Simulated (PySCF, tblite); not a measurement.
Parent: `[CH3:1][S:2][c:3]1[cH:4][cH:5][n:6][n:7][n:8]1` with C1–S2–C3–C4 180°, C4H5N3S.

Computed geometry: GFN2-xTB, gas phase. One conformer each, not checked by frequencies here.

```json
{"coordinate of the parent": "C1–S2", "value": "1.813 Å"}
{"coordinate of the parent": "S2–C3", "value": "1.738 Å"}
{"coordinate of the parent": "C3–C4", "value": "1.402 Å"}
{"coordinate of the parent": "C4–C5", "value": "1.380 Å"}
{"coordinate of the parent": "C5–N6", "value": "1.334 Å"}
{"coordinate of the parent": "N6–N7", "value": "1.283 Å"}
{"coordinate of the parent": "N7–N8", "value": "1.289 Å"}
{"coordinate of the parent": "C3–N8", "value": "1.334 Å"}
{"coordinate of the parent": "C1–S2–C3", "value": "100.3°"}
{"coordinate of the parent": "S2–C3–C4", "value": "121.3°"}
{"coordinate of the parent": "S2–C3–N8", "value": "118.2°"}
{"coordinate of the parent": "C4–C3–N8", "value": "120.5°"}
{"coordinate of the parent": "C3–C4–C5", "value": "114.7°"}
{"coordinate of the parent": "C4–C5–N6", "value": "121.4°"}
{"coordinate of the parent": "C5–N6–N7", "value": "120.1°"}
{"coordinate of the parent": "N6–N7–N8", "value": "123.1°"}
{"coordinate of the parent": "C3–N8–N7", "value": "120.3°"}
```

Question: How does the shared frame change in `[F:1][c:2]1[cH:3][cH:4][n:5][n:6][n:7]1`, C3H2FN3? Atoms pair as C3 = C2, C4 = C3, C5 = C4, N6 = N5, N7 = N6, N8 = N7 (parent first).

Answer: 
```csv
parent,relative,value in the relative,change
C3–C4,C2–C3,1.391 Å,-0.011
C4–C5,C3–C4,1.387 Å,+0.007
C5–N6,C4–N5,1.329 Å,-0.005
N6–N7,N5–N6,1.283 Å,0.000
N7–N8,N6–N7,1.292 Å,+0.003
C3–N8,C2–N7,1.318 Å,-0.016
C4–C3–N8,C3–C2–N7,122.7°,+2.2
C3–C4–C5,C2–C3–C4,113.2°,-1.5
C4–C5–N6,C3–C4–N5,121.3°,-0.1
C5–N6–N7,C4–N5–N6,120.8°,+0.7
N6–N7–N8,N5–N6–N7,122.5°,-0.6
C3–N8–N7,C2–N7–N6,119.5°,-0.8
```

Of the parent's bonds, C3–N8 changes most (-0.016 Å). Bonds of the relative outside the shared frame: F1–C2 1.328 Å. Point group Cs → Cs.

Question: How does the shared frame change in `[CH3:1][O:2][C:3](=[O:4])[c:5]1[cH:6][cH:7][n:8][n:9][n:10]1` with C1–O2–C3–O4 0°, O2–C3–C5–C6 180°, C5H5N3O2? Atoms pair as C3 = C5, C4 = C6, C5 = C7, N6 = N8, N7 = N9, N8 = N10 (parent first).

Answer: 
```csv
parent,relative,value in the relative,change
C3–C4,C5–C6,1.394 Å,-0.008
C4–C5,C6–C7,1.388 Å,+0.008
C5–N6,C7–N8,1.326 Å,-0.008
N6–N7,N8–N9,1.290 Å,+0.007
N7–N8,N9–N10,1.286 Å,-0.003
C3–N8,C5–N10,1.331 Å,-0.003
C4–C3–N8,C6–C5–N10,121.0°,+0.5
C3–C4–C5,C5–C6–C7,114.6°,-0.1
C4–C5–N6,C6–C7–N8,120.9°,-0.5
C5–N6–N7,C7–N8–N9,120.6°,+0.5
N6–N7–N8,N8–N9–N10,122.7°,-0.4
C3–N8–N7,C5–N10–N9,120.2°,-0.1
```

Of the parent's bonds, C3–C4, C4–C5, C5–N6 and N6–N7 change most and about equally (-0.008 to +0.008 Å). Bonds of the relative outside the shared frame: C1–O2 1.421, O2–C3 1.322, C3=O4 1.206, C3–C5 1.501 Å. Point group Cs → Cs.

Question: How does the shared frame change in `[CH3:1][CH2:2][c:3]1[cH:4][c:5]([S:6][CH3:7])[n:8][n:9][n:10]1` with C1–C2–C3–C4 -85°, C4–C5–S6–C7 -179°, C6H9N3S? Atoms pair as C1 = C7, S2 = S6, C3 = C5, C4 = C4, C5 = C3, N6 = N10, N7 = N9, N8 = N8 (parent first).

Answer: 
| parent | relative | value in the relative | change |
| --- | --- | --- | --- |
| C1–S2 | C7–S6 | 1.813 Å | 0.000 |
| S2–C3 | S6–C5 | 1.741 Å | +0.003 |
| C3–C4 | C5–C4 | 1.397 Å | -0.005 |
| C4–C5 | C4–C3 | 1.386 Å | +0.006 |
| C5–N6 | C3–N10 | 1.340 Å | +0.006 |
| N6–N7 | N10–N9 | 1.282 Å | -0.001 |
| N7–N8 | N9–N8 | 1.288 Å | -0.001 |
| C3–N8 | C5–N8 | 1.334 Å | 0.000 |
| C1–S2–C3 | C7–S6–C5 | 100.2° | -0.1 |
| S2–C3–C4 | S6–C5–C4 | 121.2° | -0.1 |
| S2–C3–N8 | S6–C5–N8 | 118.1° | -0.1 |
| C4–C3–N8 | C4–C5–N8 | 120.7° | +0.2 |
| C3–C4–C5 | C5–C4–C3 | 115.4° | +0.7 |
| C4–C5–N6 | C4–C3–N10 | 120.0° | -1.4 |
| C5–N6–N7 | C3–N10–N9 | 120.8° | +0.7 |
| N6–N7–N8 | N10–N9–N8 | 123.2° | +0.1 |
| C3–N8–N7 | C5–N8–N9 | 119.9° | -0.4 |

Of the parent's bonds, C3–C4, C4–C5 and C5–N6 change most and about equally (-0.005 to +0.006 Å). Bonds of the relative outside the shared frame: C1–C2 1.531, C2–C3 1.494 Å. Point group Cs → C1.

Question: How does the shared frame change in `[O:1]=[CH:2][c:3]1[cH:4][cH:5][n:6][n:7][n:8]1` with O1–C2–C3–C4 0°, C4H3N3O? Atoms pair as C3 = C3, C4 = C4, C5 = C5, N6 = N6, N7 = N7, N8 = N8 (parent first).

Answer: 
```
  parent  relative  value in the relative  change
   C3–C4     C3–C4                1.395 Å  -0.007
   C4–C5     C4–C5                1.389 Å  +0.009
   C5–N6     C5–N6                1.326 Å  -0.008
   N6–N7     N6–N7                1.291 Å  +0.008
   N7–N8     N7–N8                1.285 Å  -0.004
   C3–N8     C3–N8                1.334 Å   0.000
C4–C3–N8  C4–C3–N8                 120.8°    +0.3
C3–C4–C5  C3–C4–C5                 114.6°    -0.1
C4–C5–N6  C4–C5–N6                 121.0°    -0.4
C5–N6–N7  C5–N6–N7                 120.7°    +0.6
N6–N7–N8  N6–N7–N8                 122.5°    -0.6
C3–N8–N7  C3–N8–N7                 120.4°    +0.1
```

Of the parent's bonds, C4–C5, C5–N6 and N6–N7 change most and about equally (-0.008 to +0.009 Å). Bonds of the relative outside the shared frame: O1=C2 1.200, C2–C3 1.486 Å. Point group Cs → Cs.

Question: How does the shared frame change in `[CH3:1][Si:2]([CH3:3])([CH3:4])[c:5]1[cH:6][cH:7][n:8][n:9][n:10]1`, C6H11N3Si? Atoms pair as C3 = C5, C4 = C6, C5 = C7, N6 = N8, N7 = N9, N8 = N10 (parent first).

Answer: 
| parent | relative | value in the relative | change |
| --- | --- | --- | --- |
| C3–C4 | C5–C6 | 1.395 Å | -0.007 |
| C4–C5 | C6–C7 | 1.385 Å | +0.005 |
| C5–N6 | C7–N8 | 1.327 Å | -0.007 |
| N6–N7 | N8–N9 | 1.291 Å | +0.008 |
| N7–N8 | N9–N10 | 1.288 Å | -0.001 |
| C3–N8 | C5–N10 | 1.335 Å | +0.001 |
| C4–C3–N8 | C6–C5–N10 | 118.9° | -1.6 |
| C3–C4–C5 | C5–C6–C7 | 116.0° | +1.3 |
| C4–C5–N6 | C6–C7–N8 | 121.0° | -0.4 |
| C5–N6–N7 | C7–N8–N9 | 119.8° | -0.3 |
| N6–N7–N8 | N8–N9–N10 | 122.7° | -0.4 |
| C3–N8–N7 | C5–N10–N9 | 121.5° | +1.2 |

Of the parent's bonds, C3–C4, C5–N6 and N6–N7 change most and about equally (-0.007 to +0.008 Å). Bonds of the relative outside the shared frame: C1–Si2 1.897, Si2–C3 1.909, Si2–C4 1.909, Si2–C5 1.910 Å. Point group Cs → Cs.
